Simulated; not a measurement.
Results of a calculation; reference values are marked as such.
Hg2.5+, 77.5 electrons, occupied as [Xe] 4f14 5d(up 4.75, down 4.75) (fractional occupations, a model configuration). Code: a radial shooting solver on a logarithmic mesh with Libxc functionals. Model: scalar-relativistic Kohn-Sham, PBEsol, spin-polarised, spherical densities, point nucleus.

Radial electron density D(r) = 4 pi r^2 rho(r):

```
   r/bohr * D(r) (the largest magnitude, 151, reaches the edge; | marks zero)
 0.000958 |   *
 0.001278 |     *
 0.001691 |       *
 0.002237 |           *
 0.002984 |                *
 0.003948 |                      *
 0.005265 |                             *
 0.006967 |                                   *
 0.009292 |                                       *
  0.01229 |                                       *
  0.01627 |                                     *
   0.0217 |                                   *
  0.02871 |                                       *
  0.03829 |                                                *
  0.05066 |                                                      *
  0.06757 |                                                 *
   0.0894 |                                          *
   0.1183 |                                               *
   0.1578 |                                                 *
   0.2087 |                                  *
   0.2784 |                            *
   0.3684 |                                 *
   0.4913 |                        *
   0.6501 |           *
   0.8602 |        *
    1.147 |     *
    1.518 |  *
    2.025 |*
    2.679 *
    3.573 *
    4.727 *
```

D(r) has 4 maxima, at r = 0.0110, 0.0511, 0.142, 0.368 bohr, and minima at 0.0214, 0.0916, 0.261 bohr, inside which lie 1.88, 11.02, 30.06 electrons.

Time and hardware: the run behind this took 0.29 s of wall time on one thread (processor not recorded).
